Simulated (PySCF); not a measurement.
Geometry:
```json
{"atom": "W1", "x (Å)": "-0.015", "y (Å)": "-0.015", "z (Å)": "-1.862"}
{"atom": "Sb2", "x (Å)": "-0.001", "y (Å)": "0.003", "z (Å)": "0.905"}
{"atom": "C3", "x (Å)": "1.755", "y (Å)": "0.731", "z (Å)": "1.893"}
{"atom": "C4", "x (Å)": "-1.496", "y (Å)": "1.169", "z (Å)": "1.903"}
{"atom": "C5", "x (Å)": "-0.252", "y (Å)": "-1.863", "z (Å)": "1.929"}
{"atom": "H6", "x (Å)": "1.637", "y (Å)": "0.670", "z (Å)": "2.983"}
{"atom": "H7", "x (Å)": "1.926", "y (Å)": "1.776", "z (Å)": "1.596"}
{"atom": "H8", "x (Å)": "2.619", "y (Å)": "0.129", "z (Å)": "1.577"}
{"atom": "H9", "x (Å)": "-1.393", "y (Å)": "2.220", "z (Å)": "1.599"}
{"atom": "H10", "x (Å)": "-2.490", "y (Å)": "0.810", "z (Å)": "1.600"}
{"atom": "H11", "x (Å)": "-1.386", "y (Å)": "1.084", "z (Å)": "2.993"}
{"atom": "H12", "x (Å)": "-1.219", "y (Å)": "-2.300", "z (Å)": "1.644"}
{"atom": "H13", "x (Å)": "0.550", "y (Å)": "-2.550", "z (Å)": "1.626"}
{"atom": "H14", "x (Å)": "-0.220", "y (Å)": "-1.711", "z (Å)": "3.017"}
{"atom": "C15", "x (Å)": "-0.027", "y (Å)": "-0.021", "z (Å)": "-3.873"}
{"atom": "O16", "x (Å)": "-0.033", "y (Å)": "-0.025", "z (Å)": "-5.022"}
{"atom": "C17", "x (Å)": "2.044", "y (Å)": "0.018", "z (Å)": "-1.844"}
{"atom": "O18", "x (Å)": "3.191", "y (Å)": "0.037", "z (Å)": "-1.820"}
{"atom": "C19", "x (Å)": "-2.073", "y (Å)": "-0.044", "z (Å)": "-1.818"}
{"atom": "O20", "x (Å)": "-3.219", "y (Å)": "-0.060", "z (Å)": "-1.781"}
{"atom": "C21", "x (Å)": "-0.046", "y (Å)": "2.043", "z (Å)": "-1.833"}
{"atom": "O22", "x (Å)": "-0.067", "y (Å)": "3.190", "z (Å)": "-1.805"}
{"atom": "C23", "x (Å)": "0.018", "y (Å)": "-2.073", "z (Å)": "-1.836"}
{"atom": "O24", "x (Å)": "0.041", "y (Å)": "-3.219", "z (Å)": "-1.810"}
```

Geometry: PBE0-D3(BJ)/def2-SVP; GIAO shifts from PySCF, gas phase, scalar relativity only through the core potential, averaged over equivalent atoms.

At KT2/pcSseg-1 (def2-TZVP on Sb, def2-TZVP on W) (356 basis functions):
| atoms | δ (ppm) |
| --- | --- |
| C15 | 199.2 |
| C17/C19/C21/C23 | 193.6 |
| C3/C4/C5 | 9.1 |
| H6/H7/H8/H9/H10/H11/H12/H13/H14 | 1.00 |
| O16 | 402.7 |
| O18/O20/O22/O24 | 391.3 |

Shifts are taken against calculated references (same method and geometry level): TMS for ¹³C (σ = 183.22 ppm) and ¹H (σ = 31.18 ppm); H2O for ¹⁷O (σ = 330.66 ppm).

Task: Predict the values at PBE0/pcSseg-1 (def2-TZVP on Sb, def2-TZVP on W) on the same geometry.

Result: 
```tsv
atoms	δ at PBE0/pcSseg-1 (def2-TZVP on Sb, def2-TZVP on W)	change
C15	221.6	+22.4
C17/C19/C21/C23	216.8	+23.2
C3/C4/C5	7.4	-1.7
H6/H7/H8/H9/H10/H11/H12/H13/H14	0.94	-0.06
O16	422.5	+19.8
O18/O20/O22/O24	413.1	+21.8
```

Chemical shifts δ = σref − σ; ¹³C (184.41 ppm), ¹H (31.27 ppm) against TMS; ¹⁷O (334.56 ppm) vs H2O, all at this level.

The largest change is at C17/C19/C21/C23 (carbon bonded to O, W). Cost: 356 basis functions. The order of the carbon signals is the same at both levels.

Sb, W is described by an effective core potential, so it has no shielding of its own here; spin–orbit effects on the atoms bonded to it, which can be large, are absent, and the values of these neighbours are rough. Unscaled 17O shifts of doubly bonded oxygen tend to come out too high, by tens of ppm or more. Experimental scales use liquid or dissolved standards, which lie at an offset from isolated H2O (liquid H2O: subtract about 36 ppm).

Cost: of two timed runs behind this (inputs of 24 atoms), the shorter took 95 s of wall time and the longer 1.7 min, on 2 threads of Intel Xeon 6975P-C. The hosts were shared with other jobs, which can slow a run.
